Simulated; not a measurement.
Reactions of Ge2H12Si3 (`[SiH3][GeH2][SiH2][SiH2][GeH3]`).

Gas-phase electronic energies from the program, PBE0-D4/def2-TZVP geometries. CCSD(T)/CBS is the MP2 limit (def2-TZVPP, def2-QZVPP) plus CCSD(T) − MP2 in def2-TZVPP, frozen cores. This one scheme is used for every species. DFT in def2-TZVPP. For Ge outer-core shells are correlated without core-valence functions, which leaves a few kJ/mol of doubt a bond. Scalar relativity is left out up to krypton. Each species was taken in one conformer, which may not be the lowest.

| reaction | B2PLYP (eV) | CCSD(T)/CBS(def2) (eV) |
| --- | --- | --- |
| `[SiH3][GeH2][SiH2][SiH2][GeH3]` + `C[S][GeH2][SiH3]` → `CS[SiH2][GeH3]` + `[SiH3][GeH2][SiH2][GeH2][SiH3]` | -0.26 | -0.27 |
| `[SiH3][GeH2][SiH2][SiH2][GeH3]` + `OB(F)[SiH2][SiH3]` → `O[B](F)[GeH2][SiH3]` + `[SiH3][SiH2][SiH2][SiH2][GeH3]` | 0.08 | 0.05 |
| `[SiH3][GeH2][SiH2][SiH2][GeH3]` + `OCS` → `[SiH3][GeH2][CH2]S` + `O[SiH2][SiH2][GeH3]` | -1.30 | -1.27 |
| `[SiH3][GeH2][SiH2][SiH2][GeH3]` + silanol → `[SiH3][O][GeH2][SiH3]` + `[SiH3][SiH2][GeH3]` | -0.12 | 0.02 |
| `[SiH3][GeH2][SiH2][SiH2][GeH3]` + disilane → `[SiH3][SiH2][SiH2][GeH3]` + `[SiH3][GeH2][SiH3]` | 0.00 | 0.03 |
| `[SiH3][GeH2][SiH2][SiH2][GeH3]` + `[SiH3][GeH2][Cl]` → `[SiH3][GeH2][SiH2][GeH2][SiH3]` + `Cl[SiH2][GeH3]` | -0.34 | -0.37 |
| `[SiH3][GeH2][SiH2][SiH2][GeH3]` + `[SiH3][GeH2][GeH2][SiH2][GeH3]` → `[GeH3][SiH2][GeH2][SiH2][GeH3]` + `[SiH3][GeH2][SiH2][GeH2][SiH3]` | 0.00 | -0.01 |
| `[SiH3][GeH2][SiH2][SiH2][GeH3]` + `FCCl` → `ClC[SiH2][GeH3]` + `F[SiH2][GeH2][SiH3]` | -1.87 | -1.84 |
| `[SiH3][GeH2][SiH2][SiH2][GeH3]` + `[OH][GeH2][GeH3]` → `[SiH3][GeH2][SiH2][GeH2][GeH3]` + `O[SiH2][GeH3]` | -0.80 | -0.83 |
| `[SiH3][GeH2][SiH2][SiH2][GeH3]` + `[GeH3][SiH2][GeH3]` → `[SiH3][GeH2][SiH2][GeH2][SiH2][GeH3]` + `[SiH3][GeH3]` | -0.16 | -0.19 |

Largest T1 diagnostic: 0.014, for `OB(F)[SiH2][SiH3]`.

Wall times of runs on species here (5 to 20 atoms): PBE0-D4/def2-TZVPP single point (29 runs), 0.6 to 8.1 s each on 2 to 8 threads, plus one NVIDIA H100 GPU for 7 of the runs; CCSD(T)/def2-QZVPP single point, 20 s on 4 threads; PBE0-D4/def2-TZVP relaxation (28 runs), 3.3 s to 12 min each on 2 to 8 threads, plus one NVIDIA H100 GPU for 7 of the runs; PBE0-D4/def2-TZVP vibrational analysis (15 runs), 9.5 s to 4.1 min each on 2 to 8 threads. They ran on various Arm Neoverse and Intel Xeon processors (where recorded). Some hosts and some GPUs were shared, and the program was a development build.
